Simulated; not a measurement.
All-electron atom: Hs3+ in [Rn] 5f13 6d4 7s1 7p1 (not the ground configuration).

Method: scalar-relativistic Kohn-Sham, PBEsol, spin-polarised, spherical densities, finite nucleus; open shells are filled with parallel spins first (spin-orbit coupling, left out, can overturn this in heavy ions); Fermi nuclear charge, rms radius 5.97 fm (estimated from 0.836 A^(1/3) + 0.57 fm); computed with a radial shooting solver on a logarithmic mesh with Libxc functionals.

Energy parts (Ry):
total: -85023.2494
kinetic: 109182.1608
electron-nucleus: -223286.0679
Hartree: 30331.3807
exchange-correlation: -1250.7230

Orbitals (lengths in bohr, moments of r in powers of bohr; <r^-3> diverges for s and p1/2; r(max) is where P^2 peaks; r(90%) holds 90 % of the orbital's charge):
orbital,occ.,eigenvalue (Ry),r(max),<r^-3>,r(90%)
1s up,1,-12797.24,0.005806,-,0.0199
1s down,1,-12797.24,0.005806,-,0.0199
2s up,1,-2561.523,0.03684,-,0.0696
2s down,1,-2561.510,0.03684,-,0.0696
2p up,3,-1974.885,0.03347,97400,0.0717
2p down,3,-1974.873,0.03347,97400,0.0717
3s up,1,-681.5069,0.1060,-,0.169
3s down,1,-681.4843,0.1060,-,0.169
3p up,3,-524.0692,0.1133,25220,0.185
3p down,3,-524.0449,0.1133,25220,0.185
3d up,5,-420.7421,0.09360,2337,0.175
3d down,5,-420.7180,0.09360,2337,0.175
4s up,1,-192.5292,0.2348,-,0.350
4s down,1,-192.5068,0.2348,-,0.350
4p up,3,-141.4870,0.2598,7198,0.392
4p down,3,-141.4668,0.2598,7198,0.392
4d up,5,-102.1366,0.2624,625.6,0.413
4d down,5,-102.1135,0.2624,625.6,0.413
4f up,7,-64.47797,0.2219,146.4,0.408
4f down,7,-64.44983,0.2219,146.4,0.408
5s up,1,-50.19525,0.4705,-,0.685
5s down,1,-50.12529,0.4704,-,0.685
5p up,3,-33.37033,0.5344,1999,0.792
5p down,3,-33.29282,0.5343,2000,0.792
5d up,5,-19.28638,0.5896,151.2,0.916
5d down,5,-19.20346,0.5895,151.4,0.915
5f up,7,-6.32972,0.6662,24.08,1.20
5f down,6,-6.22427,0.6656,24.29,1.19
6s up,1,-10.74700,0.9479,-,1.43
6s down,1,-10.60383,0.9458,-,1.42
6p up,3,-6.38362,1.146,378.3,1.79
6p down,3,-6.17191,1.139,389.5,1.77
6d up,4,-2.95984,1.488,18.08,2.51
6d down,0,-2.67199,1.467,18.81,2.51
7s up,1,-2.78083,2.099,-,3.20
7s down,0,-2.48038,2.107,-,3.23
7p up,1,-1.82862,2.681,66.85,4.11

The highest occupied level is 7p up at -24.880 eV. The configuration is held as typed, so some empty levels lie below it. The density falls to 0.001 e/bohr^3 at r = 4.09 bohr. The electron density at the nucleus is 2.816e+07 e/bohr^3 (large components only). Spin moment in Bohr magnetons: 7. Summed over all electrons, <r^2> = 60.86 bohr^2, which gives a Langevin (diamagnetic) susceptibility term of -48.2 x 10^-6 cm^3/mol. The spin density at the nucleus is 1518 e/bohr^3 (1s 2, 2s -10, 3s -10, 4s 17, 5s -31, 6s -126, 7s 1676).

Run time: the run behind this took 0.4 s of wall time on one thread (processor not recorded).
